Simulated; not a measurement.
Spin polarisation of the 6p3 shell in Rn3+. Start: [Hg] 6p(up 1.5, down 1.5); electrons of 6p are moved from spin down to spin up, other shells keep equal spins. Method: scalar-relativistic Kohn-Sham, LDA (Slater exchange, Perdew-Wang correlation), spin-polarised, spherical densities, finite nucleus; Fermi nuclear charge, rms radius of each element as measured or else 0.836 A^(1/3) + 0.57 fm; computed with a radial shooting solver on a logarithmic mesh with Libxc functionals.

moment (Bohr magnetons)  E - E(0) (eV)  e(6p up) (eV)  e(6p down) (eV)  6s down minus up (eV)  5d down minus up (eV)  5p down minus up (eV)
0                                0.000        -34.904          -34.904                  0.000                  0.000                  0.000
0.75                            -0.096        -35.149          -34.634                  0.464                  0.131                  0.068
1.5                             -0.387        -35.372          -34.331                  0.935                  0.262                  0.136
2.25                            -0.878        -35.574          -33.991                  1.417                  0.394                  0.204
3                               -1.577        -35.754          -33.606                  1.915                  0.528                  0.272

At moment 3 the spin-polarisation energy is -1.577 eV and the 6p exchange splitting 2.148 eV, that is 0.716 eV per Bohr magneton; E = -I m^2/4 would give I = 0.701 eV.

Time and hardware: 5 timed runs behind this needed 0.37 to 0.38 s of wall time each (median 0.37 s), on one thread (processor not recorded).
